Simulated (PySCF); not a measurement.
# A survey of ¹⁹F NMR shifts

One averaged value for each set of equivalent atoms, in vacuum, relativity neglected, one conformer. Coordinates at the PBE0-D3(BJ)/def2-SVP level; shielding tensors at PBE0/pcSseg-1 (GIAO); PySCF 2.14.

Shieldings were converted by a linear fit to measured shifts: ¹⁹F (scatter 6.9 ppm rms, 7.7 ppm with the 5 outliers that the fit left out vs CFCl3, solution or neat liquid, with a term for F on sp3 carbon). A few per cent of atoms miss by over 2 rms, more outside the fitted compound classes.

Problem. Give the ¹⁹F shifts of `F[C@@H]1C[C@@H]1O[SiH3]`, `C/C(F)=C\O[SiH3]`, `CO[C@@H]1[SiH2][C@H]1F`.

Solution. 
```csv
compound,environment,δ (ppm)
F[C@@H]1C[C@@H]1O[SiH3],fluorine on an sp3 carbon,-227.0
C/C(F)=C\O[SiH3],vinylic fluorine,-146.7
CO[C@@H]1[SiH2][C@H]1F,fluorine on an sp3 carbon,-219.7
```

Problem. Match the shifts -149.3, -200.1, -208.1, -219.2, -230.8, -255.6 ppm to `CO[C@@H]1[SiH2][C@@H]1F`, `F[C@@H]1C[C@H]1O[SiH3]`, `C=C(CF)O[SiH3]`, `F[C@@H]1CCO[SiH2]1`, `C/C(F)=C/O[SiH3]`, `FC/C=C/O[SiH3]`.

Solution. -149.3: C/C(F)=C/O[SiH3] (vinylic fluorine); -200.1: FC/C=C/O[SiH3] (fluorine on an sp3 carbon); -208.1: F[C@@H]1C[C@H]1O[SiH3] (fluorine on an sp3 carbon); -219.2: F[C@@H]1CCO[SiH2]1 (fluorine on an sp3 carbon); -230.8: C=C(CF)O[SiH3] (fluorine on an sp3 carbon); -255.6: CO[C@@H]1[SiH2][C@@H]1F (fluorine on an sp3 carbon).

Time and hardware: 9 timed runs behind this (PBE0/pcSseg-1 NMR shielding; inputs of 13 atoms) needed 12 to 33 s of wall time each (median 18 s), on one thread of various Arm Neoverse processors. The hosts were shared with other jobs, which can slow a run.
